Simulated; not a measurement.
Coupled-cluster diagnostics for Cu(C2H4)(CN) (C₃H₄CuN).

Geometry of the singlet (r2SCAN-D4/def2-SVP):

```xyz
9

Cu    0.175   -0.245   -0.722
C     0.279    0.807    1.030
C    -0.773   -0.074    1.082
H     1.259    0.549    1.451
H     0.132    1.853    0.735
H    -1.793    0.240    0.829
H    -0.666   -1.063    1.544
C     0.570   -0.844   -2.435
N     0.817   -1.224   -3.514
```

Correlated methods freeze 13 core orbitals.

Q: Estimate the CCSD(T) correlation energy, the shares of MP2 and (T), T1 and the reference's ⟨S²⟩ for: charge 0, singlet, own geometry in def2-TZVP; and the rough time on 4 threads of Arm Neoverse V2 on a shared host.

A: 
```
                          state      basis  correlation (eV)  MP2 share (%)  (T) share (%)     T1  ⟨S²⟩ (pure)  wall time                         remarks
charge 0, singlet, own geometry  def2-TZVP           -30.997           99.7            4.8  0.025  0.00 (0.00)       50 s  test for broken spin undecided
```
Customary marks for T1 are 0.02 (closed shells), 0.045 (open shells) and about 0.05 (3d metals). T1 exceeds 0.02 in 1 of 1 rows and 0.045 in 0; the higher it lies, the less the single-reference result can be trusted.
